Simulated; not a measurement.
Reaction (substitution at a C–Ge bond): `B[CH](C)[GeH3]` + H–F → `BC(C)F` + GeH₄

Isolated molecules relaxed with PBE0-D4/def2-TZVP; ΔE leaves out vibrations. CBS: MP2 limit from def2 TZ/QZ plus the TZ coupled-cluster correction, frozen cores. This one scheme is used for every species. Functionals use def2-TZVPP. For Ge outer-core shells are correlated without core-valence functions, which leaves a few kJ/mol of doubt a bond. Scalar relativity is left out up to krypton.

`B[CH](C)[GeH3]`:

Cartesian coordinates in Å:
```
B 0.161 -0.676 -1.389
C -0.557 0.117 -0.309
C -1.246 -0.587 0.848
Ge 1.189 0.955 0.290
H 0.487 -0.146 -2.416
H 0.499 -1.809 -1.187
H -1.102 0.997 -0.660
H -0.648 -1.427 1.212
H -2.207 -0.993 0.521
H -1.442 0.076 1.695
H 1.327 2.355 -0.321
H 2.419 0.116 -0.106
H 1.119 1.022 1.823
```

H–F:

Z-matrix (Å, degrees):
```
F
H 1 0.920
```

`BC(C)F`:

Cartesian coordinates in Å:
```
B 0.735 -1.031 0.712
C 0.497 0.278 -0.092
C -0.960 0.512 -0.466
F 0.977 1.418 0.557
H 1.253 -1.022 1.787
H 0.392 -2.063 0.213
H 1.079 0.186 -1.026
H -1.052 1.438 -1.037
H -1.585 0.598 0.425
H -1.335 -0.313 -1.074
```

GeH₄:

```xyz
5

Ge    0.000    0.000    0.000
H    -1.429    0.097    0.550
H    -0.025   -0.687   -1.371
H     0.865   -0.819    0.966
H     0.589    1.409   -0.145
```

CCSD(T)/CBS gives +94.4 kJ/mol.

**Question.** Another level gave +89.7 kJ/mol. Which?
A. CCSD(T)/def2-TZVPP
B. CCSD/def2-TZVPP
C. r2SCAN/def2-TZVPP
D. HF/def2-TZVPP

**Answer.** A. CCSD(T)/def2-TZVPP 89.7, CCSD/def2-TZVPP 83.4, r2SCAN 74.6, HF/def2-TZVPP 39.3 kJ/mol.

Largest T1 diagnostic among the species: 0.012.

In def2-TZVPP, CCSD(T) changes the Hartree–Fock value by +50.3 kJ/mol (the triples alone add +6.3 kJ/mol) and MP2 changes it by +67.0 kJ/mol. The D4 term adds +12.4 kJ/mol with B3LYP and +6.7 kJ/mol with PBE0; it sums over pairs of atoms, weighted by their polarisabilities, and B3LYP, whose exchange is more repulsive, gets the larger term.

B3LYP here is the variant with VWN-RPA as its local correlation; programs differ in this.

CCSD(T)/CBS has its own doubt, a few kJ/mol and more with outer-core shells, so smaller differences from it don't rank the levels.

Wall times of runs on species here (2 to 13 atoms): PBE0-D4/def2-TZVPP single point (4 runs), 0.15 to 3.6 s each on 2 to 4 threads; PBE0-D4/def2-TZVP vibrational analysis (3 runs), 1.2 to 99 s each on 2 threads; PBE0-D4/def2-TZVP relaxation (4 runs), 0.76 to 43 s each on 2 to 4 threads; CCSD(T)/def2-TZVPP single point (4 runs), 0.25 s to 4.3 min each on 2 to 4 threads. They ran on Arm Neoverse V1 or Arm Neoverse V2 (where recorded). Some hosts were shared, so the times are rough. The program was a development build.
